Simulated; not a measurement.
The numbers below are computed, except where a source is named.
Question: These are the eigenvalues of the occupied orbitals of an atom or ion with whole-number occupations (hartree). Level of theory: scalar-relativistic Kohn-Sham, PBEsol, spin-polarised, spherical densities, finite nucleus; Fermi nuclear charge, rms radius of each element as measured or else 0.836 A^(1/3) + 0.57 fm (a radial shooting solver on a logarithmic mesh with Libxc functionals).

| orbital | eigenvalue |
|---|---|
| 1s up | -4045.496 |
| 1s down | -4045.487 |
| 2s up | -756.4293 |
| 2s down | -756.4240 |
| 2p up | -634.8216 |
| 2p down | -634.8139 |
| 3s up | -195.1890 |
| 3s down | -195.1829 |
| 3p up | -161.2114 |
| 3p down | -161.2047 |
| 3d up | -130.6068 |
| 3d down | -130.6003 |
| 4s up | -54.59194 |
| 4s down | -54.58198 |
| 4p up | -43.46417 |
| 4p down | -43.45376 |
| 4d up | -31.89058 |
| 4d down | -31.87894 |
| 4f up | -19.50126 |
| 4f down | -19.48839 |
| 5s up | -17.57752 |
| 5s down | -17.53388 |
| 5p up | -14.10204 |
| 5p down | -14.05885 |
| 5d up | -10.28700 |
| 5d down | -10.24922 |

Which element is it, and in what charge state? The configuration may be excited. Open shells, if any, are filled with parallel spins first.

Answer: Z = 90, thorium, charge +13: Th13+ in [Kr] 4d10 4f14 5s2 5p5 5d10. The list shows which subshells hold electrons but not how many an open one holds; the 1s level, -4045.5 hartree, gives Z - s = 89.9 by -(Z - s)^2/2, which with screening and relativity narrows Z to a few neighbours, and the depths of the outer levels then fix element, charge and occupations together.

Time and hardware: the calculation behind this needed 0.22 s of wall time on one thread (processor not recorded).
